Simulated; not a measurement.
Results of a calculation; reference values are marked as such.
All-electron atom: Xe in [Xe].

Level of theory: Dirac Kohn-Sham, B86b exchange with PBE correlation, spin-unpolarised, spherical densities, point nucleus (a radial shooting solver on a logarithmic mesh with Libxc functionals).

Energy parts (eV):
| part | energy |
|---|---|
| total | -202753.641 |
| kinetic | 215417.829 |
| electron-nucleus | -493001.561 |
| Hartree | 79946.244 |
| exchange-correlation | -5116.153 |

Orbitals (lengths in bohr, moments of r in powers of bohr; r(90%) holds 90 % of the orbital's charge):
| orbital | occ. | eigenvalue (eV) | <r^2> | r(90%) | <r^4> | small-component weight |
|---|---|---|---|---|---|---|
| 1s1/2 | 2 | -34351.06 | 0.0009635 | 0.0480 | 2.433e-06 | 3.96e-02 |
| 2s1/2 | 2 | -5344.060 | 0.01543 | 0.177 | 0.0004110 | 8.50e-03 |
| 2p1/2 | 2 | -5020.508 | 0.01139 | 0.158 | 0.0002617 | 8.53e-03 |
| 2p3/2 | 4 | -4695.802 | 0.01267 | 0.166 | 0.0003164 | 8.08e-03 |
| 3s1/2 | 2 | -1093.144 | 0.1072 | 0.450 | 0.01748 | 2.54e-03 |
| 3p1/2 | 2 | -958.7132 | 0.1019 | 0.445 | 0.01658 | 2.48e-03 |
| 3p3/2 | 4 | -897.0410 | 0.1099 | 0.462 | 0.01919 | 2.36e-03 |
| 3d3/2 | 4 | -660.6201 | 0.09195 | 0.438 | 0.01543 | 2.24e-03 |
| 3d5/2 | 6 | -647.5884 | 0.09425 | 0.443 | 0.01615 | 2.20e-03 |
| 4s1/2 | 2 | -197.2969 | 0.5802 | 1.03 | 0.4942 | 7.38e-04 |
| 4p1/2 | 2 | -149.7180 | 0.6337 | 1.09 | 0.6089 | 6.75e-04 |
| 4p3/2 | 4 | -137.4260 | 0.6817 | 1.13 | 0.7053 | 6.36e-04 |
| 4d3/2 | 4 | -60.5150 | 0.8854 | 1.32 | 1.330 | 4.94e-04 |
| 4d5/2 | 6 | -58.5305 | 0.9078 | 1.34 | 1.400 | 4.84e-04 |
| 5s1/2 | 2 | -19.7310 | 3.930 | 2.72 | 23.85 | 1.31e-04 |
| 5p1/2 | 2 | -9.0989 | 5.750 | 3.35 | 55.67 | 9.05e-05 |
| 5p3/2 | 4 | -7.8677 | 6.394 | 3.54 | 69.58 | 8.16e-05 |

The highest occupied level is 5p3/2 at -7.868 eV. The density falls to 0.001 e/bohr^3 at r = 4.41 bohr. Summed over all electrons, <r^2> = 60.97 bohr^2, which gives a Langevin (diamagnetic) susceptibility term of -48.3 x 10^-6 cm^3/mol. For comparison, the ionisation energy in NIST's Atomic Spectra Database is 12.130 eV (measured). In exact Kohn-Sham theory the highest level is minus the ionisation energy, but local and semilocal functionals leave it too shallow, through self-interaction and a potential that decays too fast; potentials with the right tail come closer.

Cost: the calculation behind this took 0.12 s of wall time on one thread (processor not recorded).
